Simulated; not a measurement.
Basis-set series for C₂H₆FGa (`C[CH](F)[GaH2]`). The species carries charge 0 and has multiplicity 1. Geometry: relaxed with PBE0-D4/def2-TZVP.

```csv
functional,basis,functions,energy (Eh),HOMO (eV),LUMO (eV)
PBE0-D4,def2-SVP,104,-2103.65732,-7.40,-1.64
PBE0-D4,def2-QZVPP,440,-2104.16851,-7.48,-1.74
ωB97M-V,def2-SVP,104,-2103.91287,-9.60,0.09
ωB97M-V,def2-QZVPP,440,-2104.43006,-9.71,-0.16
```

Problem. Give the rows for def2-TZVPP. (Estimate.)

Solution. The program gave:
| functional | basis | functions | energy (Eh) | HOMO (eV) | LUMO (eV) |
| --- | --- | --- | --- | --- | --- |
| PBE0-D4 | def2-TZVPP | 225 | -2104.11495 | -7.46 | -1.69 |
| ωB97M-V | def2-TZVPP | 225 | -2104.37794 | -9.69 | 0.01 |

Positive LUMOs are unbound and depend on the basis. Scalar relativity is left out up to krypton.

Wall-clock times of runs on this molecule (10 atoms): PBE0-D4/def2-SVP single point, 1.1 s; PBE0-D4/def2-TZVP vibrational analysis, 1.9 min. They ran on 4 threads of Arm Neoverse V1. The hosts were shared, so the times are rough. The program was a development build.
